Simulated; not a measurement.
One start relaxed at several levels (unnamed code in def2-TZVP with def2 ECPs; PBE unrestricted, r2SCAN unrestricted, B3LYP (VWN5) unrestricted, PBE0 unrestricted): NbF3, multiplicity 1.

```xyz
4

Nb    -0.0114    -0.0560    -0.0255
F      2.2060     0.0289     0.0339
F     -1.0685     1.9028    -0.0024
F     -1.1260    -1.8757    -0.0060
```
Charge 0, spin multiplicity 1.

Bonds are judged by distance (1.2 times the sum of covalent radii, 1.32 for bridging hydrogen, 1.5 where pieces are held stiffly; atoms across a flat four-ring of two O, N, S or halogen bridges, and doubly bridged s-block atoms, are not joined).

The multiplicity alone is fixed; the levels may sit in different spatial states.

```json
[
 {"level": "PBE", "first stationary point": "minimum", "lowering from it (kcal/mol)": "0.0", "final structure": "same bonds, trigonal planar", "point group": "C2v", "F–Nb bonds (Å)": "1.855 to 1.864", "lowest mode (cm⁻¹)": "47", "rough cost (core-s, shared machine)": "200"},
 {"level": "r2SCAN", "first stationary point": "minimum", "lowering from it (kcal/mol)": "0.0", "final structure": "same bonds, trigonal planar", "point group": "C2v", "F–Nb bonds (Å)": "1.849 to 1.861", "lowest mode (cm⁻¹)": "42", "rough cost (core-s, shared machine)": "400"},
 {"level": "B3LYP (VWN5)", "first stationary point": "minimum", "lowering from it (kcal/mol)": "0.0", "final structure": "same bonds, trigonal planar", "point group": "C2v", "F–Nb bonds (Å)": "1.856 to 1.866", "lowest mode (cm⁻¹)": "41", "rough cost (core-s, shared machine)": "300"},
 {"level": "PBE0", "first stationary point": "minimum", "lowering from it (kcal/mol)": "0.0", "final structure": "same bonds, trigonal planar", "point group": "C2v", "F–Nb bonds (Å)": "1.845 to 1.857", "lowest mode (cm⁻¹)": "45", "rough cost (core-s, shared machine)": "300"}
]
```

Spin–orbit coupling is left out, which matters for heavy atoms.
PBE: At this level the state lies 1.21 kcal/mol above the end found at multiplicity 3.
PBE: With <S²> = 0.62, this M_S = 0 solution mixes singlet and triplet and is not a pure singlet.
r2SCAN: At this level the state lies 2.63 kcal/mol above the end found at multiplicity 3.
r2SCAN: With <S²> = 0.77, this M_S = 0 solution mixes singlet and triplet and is not a pure singlet.
B3LYP (VWN5): At this level the state lies 1.18 kcal/mol above the end found at multiplicity 3.
B3LYP (VWN5): With <S²> = 0.63, this M_S = 0 solution mixes singlet and triplet and is not a pure singlet.
PBE0: At this level the state lies 3.45 kcal/mol above the end found at multiplicity 3.
PBE0: With <S²> = 0.73, this M_S = 0 solution mixes singlet and triplet and is not a pure singlet.
